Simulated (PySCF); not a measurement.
Calculated properties of `C#CCCCC#N`

Species: C6H7N.
Atom-mapped SMILES: `[CH:1]#[C:2][CH2:3][CH2:4][CH2:5][C:6]#[N:7]` (hydrogens: H8 on C1; H9, H10 on C3; H11, H12 on C4; H13, H14 on C5)

Geometry (GFN2-xTB, Å), atoms numbered from 1 in this order:
```xyz
14
C6H7N angstrom
C     -2.624    0.643    0.179
C     -1.683   -0.075    0.360
C     -0.525   -0.929    0.530
C      0.483   -0.730   -0.608
C      1.077    0.685   -0.587
C      1.876    0.887    0.594
N      2.508    1.018    1.537
H     -3.459    1.262    0.041
H     -0.857   -1.972    0.549
H     -0.049   -0.704    1.489
H      1.285   -1.466   -0.511
H     -0.015   -0.887   -1.567
H      1.712    0.845   -1.463
H      0.271    1.424   -0.596
```

Some functional groups and rings: nitrile and alkyne.

**GFN2-xTB geometry**

| Quantity | Value |
| --- | --- |
| Point group of the GFN2-xTB geometry | C1 |
| Rotational constants A, B, C of the GFN2-xTB geometry | 5.081, 1.522, 1.426 GHz |

**PBE0/pcSseg-1 ground state and GIAO shieldings, non-relativistic (PySCF)**

| Quantity | Value |
| --- | --- |
| Dipole moment | 3.78 D |
| HOMO energy | -8.10 eV |
| LUMO energy | 0.55 eV |
| HOMO–LUMO gap | 8.65 eV |
| Lowest Hirshfeld atomic charge | -0.23 e on N7 |
| Highest Hirshfeld atomic charge | +0.09 e on C6/H8 |
| 13C chemical shifts (computed TMS as zero) by class | 123.9 (C6), 87.6 (C2), 77.0 (C1), 30.2 (C4), 19.0 (C3), 15.7 (C5) ppm |
| 1H chemical shifts (computed TMS as zero) by class | 2.65 (H9/H10), 2.61 (H13/H14), 1.73 (H11/H12), 1.46 (H8) ppm |
| Isotropic shieldings of nuclei other than C and H, by class | -32 (N7) ppm |
| Mayer bond orders between heavy atoms | C1–C2 2.57, C2–C3 1.05, C3–C4 1.05, C4–C5 1.03, C5–C6 1.00, C6–N7 3.05 |

Monoisotopic mass (most abundant isotopes): 93.0578 u.

With B = h/(8π²I), that is 505.379 GHz u Å² over I, the principal moments of inertia are 99.5, 332.1 and 354.4 u Å² (most abundant isotopes). The dipole equals about 12.6 × 10⁻³⁰ C·m (1 D = 3.33564 × 10⁻³⁰ C·m). The rotational constants make it an asymmetric top with κ = (2B − A − C)/(A − C) = -0.95, nearer the prolate limit (−1).

Geometry: GFN2-xTB, one conformer, isolated molecule. NMR classes are plain means over equivalent atoms (diastereotopic ones count apart unless rotation or inversion swaps them), as if these changed places fast; in this geometry the members of some classes differ.

The PBE0/pcSseg-1 NMR shielding run behind this (14 atoms in its input) needed 18 s (wall time) on one thread (processor not recorded).
